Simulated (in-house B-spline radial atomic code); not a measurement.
Orbital energies and mean radii along the 1-electron series, configuration 1s1. The effective charge is n√(-2ε), a non-relativistic measure. Computed with an all-electron radial atomic-structure program (B-spline basis): Dirac-Hartree-Fock, average of the configuration, finite nuclei.

```
   ion    Z  energy of 1s1/2 (Eh)  mean radius of 1s1/2 (bohr)  effective charge of 1s1/2
 Bk96+   97              -5502.07                     0.012472                      104.9
 Cf97+   98              -5639.44                     0.012272                      106.2
 Es98+   99                     ?                            ?                          ?
 Fm99+  100              -5922.62                     0.011881                     108.84
Md100+  101              -6068.61                     0.011689                     110.17
No101+  102                     ?                            ?                          ?
Lr102+  103              -6369.54                     0.011312                     112.87
Rf103+  104              -6524.86                     0.011127                     114.24
```

Problem. Fill in the row of Es98+.

Solution. energy of 1s1/2 (Eh): -5779.66; mean radius of 1s1/2 (bohr): 0.012075; effective charge of 1s1/2: 107.51.

Problem. Fill in the row of No101+.

Solution. energy of 1s1/2 (Eh): -6217.62; mean radius of 1s1/2 (bohr): 0.011499; effective charge of 1s1/2: 111.51.

Problem. How does the screening of 1s1/2 change?

Solution. Z less the effective charge goes from -7.90 at Z = 97 to -10.24 at Z = 104.

Cost: 8 timed runs behind this took 0.08 to 0.21 s of wall time each (median 0.11 s), on one thread (processor not recorded).
